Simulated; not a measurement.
`CO[SiH](F)O[SiH2]F` + `C#C[SiH2]O` → `C#C[SiH](F)OC` + `O[SiH2]O[SiH2]F`  (redistribution)

Computed with an electronic-structure code on PBE0-D4/def2-TZVP structures; ΔE is electronic, products minus reactants. CCSD(T)/CBS adds triple-zeta CCSD(T) − MP2 to the extrapolated MP2 energy (def2 sets, frozen cores). Functionals use def2-TZVPP. B3LYP here is the variant with VWN-RPA as its local correlation; programs differ in this. Each species was taken in one conformer, which may not be the lowest.

```csv
level,ΔE (kcal/mol)
B3LYP-D4,1.6
MP2/def2-QZVPP,0.9
```

(1) What does CCSD(T)/CBS give? (Estimate.)

Largest T1 diagnostic among the species: 0.012.

Results:

(1) The program gave: +1.3 kcal/mol. The listed levels differ from it by 0.3, -0.4 kcal/mol.

CCSD(T)/CBS has its own doubt, a few kJ/mol and more with outer-core shells, so smaller differences from it don't rank the levels.

Wall-clock times of runs on species here: PBE0-D4/def2-TZVP vibrational analysis (3 runs), 1.7 to 3.2 min each. They ran on 2 to 4 threads of Arm Neoverse V1. Shared hosts; development build.
